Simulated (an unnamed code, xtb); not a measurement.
One start relaxed at several levels (xtb for GFN2-xTB, else the unnamed code in def2-TZVP; the unnamed code runs restricted): C2H9FSi2 (intended: SMILES CC[Si@@H](F)[SiH3]), torsions set: C1-C2-Si3-Si5 = 0 deg, H6-C1-C2-Si3 = 60 deg, F4-Si3-Si5-H12 = -120 deg.

```xyz
14

C     -0.4272     1.5324     0.3907
C     -1.3609     0.4363    -0.1064
Si    -0.4307    -1.1631    -0.4091
F     -0.5883    -1.5994    -2.0301
Si     1.7355    -0.8958     0.0694
H      0.3606     1.7195    -0.3689
H      0.0635     1.2247     1.3382
H     -0.9907     2.4755     0.5560
H     -2.1490     0.2505     0.6532
H     -1.8447     0.7573    -1.0528
H     -0.9932    -2.2263     0.4365
H      2.1213    -1.8353     1.1327
H      2.5381    -1.1593    -1.1341
H      1.9657     0.4830     0.5247
```
Charge 0, spin multiplicity 1.

Saddle points are followed down their imaginary modes. Bonds are judged by distance (1.2 times the sum of covalent radii, 1.32 for bridging hydrogen, 1.5 where pieces are held stiffly; atoms across a flat four-ring of two O, N, S or halogen bridges, and doubly bridged s-block atoms, are not joined).

| level | first stationary point | lowering from it (kcal/mol) | final structure | point group | C–C bonds (Å) | C–Si bonds (Å) | F–Si bonds (Å) | lowest mode (cm⁻¹) | rough cost (core-s, shared machine) |
|---|---|---|---|---|---|---|---|---|---|
| GFN2-xTB | saddle of order 2, 56i, 44i cm⁻¹ | 0.9 | same bonds | C1 | 1.526 | 1.906 | 1.626 | 47 | - |
| PBE | minimum | 0.0 | same bonds | C1 | 1.536 | 1.880 | 1.633 | 58 | 700 |
| B3LYP (VWN5) | minimum | 0.0 | same bonds | C1 | 1.536 | 1.876 | 1.620 | 59 | 1000 |

GFN2-xTB: Another start of this set ends 0.34 kcal/mol lower at this level (same bonds; that end against this one: another conformation, C–C–Si–F torsions 178° against 70°; C1).
